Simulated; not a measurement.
Reactions of C3H8SSi, SMILES `C=CCS[SiH3]`.

Calculated with an electronic-structure code (gas phase, PBE0-D4/def2-TZVP geometries, no zero-point term in ΔE). CCSD(T)/CBS is the MP2 limit (def2-TZVPP, def2-QZVPP) plus CCSD(T) − MP2 in def2-TZVPP, frozen cores. This one scheme is used for every species. Functionals use def2-TZVPP. B3LYP here is the variant with VWN-RPA as its local correlation; programs differ in this. def2 core potentials past Kr. For Cd outer-core shells are correlated without core-valence functions, which leaves a few kJ/mol of doubt a bond. Each species was taken in one conformer, which may not be the lowest. Close contacts that the SMILES don't draw, and that count in the energies: S···Al 2.50 Å in `[AlH2][O]CS[SiH3]`.

```json
{"reaction": "`C=CCS[SiH3]` + `O[Si](O)(F)Cl` → `O[Si](F)(Cl)O[SiH3]` + `C=CCS`", "ωB97X-V (kJ/mol)": "-42", "MP2/CBS(def2) (kJ/mol)": "-38", "CCSD/CBS(def2) (kJ/mol)": "-47", "B3LYP-D4 (kJ/mol)": "-45", "CCSD(T)/CBS(def2) (kJ/mol)": "-42"}
{"reaction": "`C=CCS[SiH3]` + `NC(N)=O` → `NC(=O)N[SiH3]` + `C=CCS`", "ωB97X-V (kJ/mol)": "8", "MP2/CBS(def2) (kJ/mol)": "11", "CCSD/CBS(def2) (kJ/mol)": "6", "B3LYP-D4 (kJ/mol)": "9", "CCSD(T)/CBS(def2) (kJ/mol)": "8"}
{"reaction": "`C=CCS[SiH3]` + `BN` → `BNCC=C` + `[SiH3]S`", "ωB97X-V (kJ/mol)": "16", "MP2/CBS(def2) (kJ/mol)": "26", "CCSD/CBS(def2) (kJ/mol)": "16", "B3LYP-D4 (kJ/mol)": "20", "CCSD(T)/CBS(def2) (kJ/mol)": "19"}
{"reaction": "`C=CCS[SiH3]` + H₂ → `CS[SiH3]` + `C=C`", "ωB97X-V (kJ/mol)": "-45", "MP2/CBS(def2) (kJ/mol)": "-34", "CCSD/CBS(def2) (kJ/mol)": "-49", "B3LYP-D4 (kJ/mol)": "-43", "CCSD(T)/CBS(def2) (kJ/mol)": "-42"}
{"reaction": "`C=CCS[SiH3]` + `[NH2][Cd][OH]` → `[NH2][Cd][O][SiH3]` + `C=CCS`", "ωB97X-V (kJ/mol)": "-50", "MP2/CBS(def2) (kJ/mol)": "-42", "CCSD/CBS(def2) (kJ/mol)": "-52", "B3LYP-D4 (kJ/mol)": "-48", "CCSD(T)/CBS(def2) (kJ/mol)": "-47"}
{"reaction": "`C=CCS[SiH3]` + H₂S → `[SiH3]S` + `C=CCS`", "ωB97X-V (kJ/mol)": "6", "MP2/CBS(def2) (kJ/mol)": "10", "CCSD/CBS(def2) (kJ/mol)": "5", "B3LYP-D4 (kJ/mol)": "8", "CCSD(T)/CBS(def2) (kJ/mol)": "8"}
{"reaction": "`C=CCS[SiH3]` + `C#N` → `C=CCC#N` + `[SiH3]S`", "ωB97X-V (kJ/mol)": "-42", "MP2/CBS(def2) (kJ/mol)": "-32", "CCSD/CBS(def2) (kJ/mol)": "-39", "B3LYP-D4 (kJ/mol)": "-38", "CCSD(T)/CBS(def2) (kJ/mol)": "-35"}
{"reaction": "`C=CCS[SiH3]` + `Cl[SiH2]S[SiH2]Cl` → `C=C[SiH](Cl)S[SiH2]Cl` + `CS[SiH3]`", "ωB97X-V (kJ/mol)": "-38", "MP2/CBS(def2) (kJ/mol)": "-40", "CCSD/CBS(def2) (kJ/mol)": "-38", "B3LYP-D4 (kJ/mol)": "-39", "CCSD(T)/CBS(def2) (kJ/mol)": "-38"}
{"reaction": "`C=CCS[SiH3]` + `[OH][AlH2]` → `[AlH2][O]CS[SiH3]` + `C=C`", "ωB97X-V (kJ/mol)": "37", "MP2/CBS(def2) (kJ/mol)": "52", "CCSD/CBS(def2) (kJ/mol)": "46", "B3LYP-D4 (kJ/mol)": "39", "CCSD(T)/CBS(def2) (kJ/mol)": "43"}
{"reaction": "`C=CCS[SiH3]` + `[OH][Al]([OH])[SH]` → `[OH][Al]([SH])[O][SiH3]` + `C=CCS`", "ωB97X-V (kJ/mol)": "-50", "MP2/CBS(def2) (kJ/mol)": "-44", "CCSD/CBS(def2) (kJ/mol)": "-54", "B3LYP-D4 (kJ/mol)": "-52", "CCSD(T)/CBS(def2) (kJ/mol)": "-49"}
```

Largest T1 diagnostic: 0.016, for `[NH2][Cd][OH]`.

Wall-clock times of runs on species here (2 to 13 atoms): PBE0-D4/def2-TZVPP single point (23 runs), 0.05 to 8 s each on 2 to 4 threads, plus one NVIDIA H100 GPU for 2 of the runs; B3LYP-D4/def2-TZVPP single point (23 runs), 0.1 to 12 s each on 2 to 4 threads, plus one NVIDIA H100 GPU for 2 of the runs; CCSD(T)/def2-QZVPP single point (9 runs), 0.15 to 30 s each on 2 threads, plus one NVIDIA H100 GPU for 4 of the runs; CCSD(T)/def2-TZVPP single point (23 runs), 0.1 s to 4.1 min each on 2 to 4 threads, plus one NVIDIA H100 GPU for 6 of the runs; PBE0-D4/def2-TZVP relaxation (23 runs), 0.15 to 79 s each on 2 to 4 threads, plus one NVIDIA H100 GPU for 4 of the runs; PBE0-D4/def2-TZVP vibrational analysis (15 runs), 0.15 s to 3.4 min each on 2 to 4 threads. They ran on various AMD EPYC, Arm Neoverse and Intel Xeon processors (where recorded). Some hosts and some GPUs were shared with other jobs. The program was a development build.
